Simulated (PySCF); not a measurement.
Species: [Ni(CN)(CO)3]-, C₄NNiO₃ (charge -1 and singlet state).
Bonds: Ni1–C2, Ni1–C4, Ni1–C6, Ni1–C8, C2–N3, C4–O5, C6–O7, C8–O9.

Theory: PBE0-D3(BJ)/def2-SVP geometry optimisation, gas phase in PySCF 2.14.0.

**Question.** Give the optimised bond lengths and angles.

**Answer.** 
```
                  bond  length (Å)
                Ni1–C2       1.936
Ni1–C4, Ni1–C6, Ni1–C8       1.777
                 C2–N3       1.168
   C4–O5, C6–O7, C8–O9       1.151
```

Bonds in one row agree within 0.01 Å and their mean is given. A selection of angles:
```
    angle  degrees
C2–Ni1–C4    106.2
C4–Ni1–C6    113.1
C6–Ni1–C8    112.0
Ni1–C2–N3    179.8
Ni1–C4–O5    179.1
```

The C–Ni distances run from 1.776 Å (Ni1–C6) to 1.936 Å (Ni1–C2), a spread of 0.160 Å. Ni1 (nickel bonded to 4 C) is distorted tetrahedral (angles from 105.7° to 113.1°). All 3 C–O bonds measure 1.151 Å.

Point group: C3v (tolerance 0.08 Å). Whether it is a minimum is left open (no frequencies). The geometry's basis has no diffuse functions, a weakness for an anion.

Cost: the PBE0-D3(BJ)/def2-SVP geometry optimisation behind this (9 atoms in its input) took 2.7 min on one thread of Arm Neoverse V1, with a peak memory of 0.59 GiB. The host was shared with other jobs, which can slow a run.
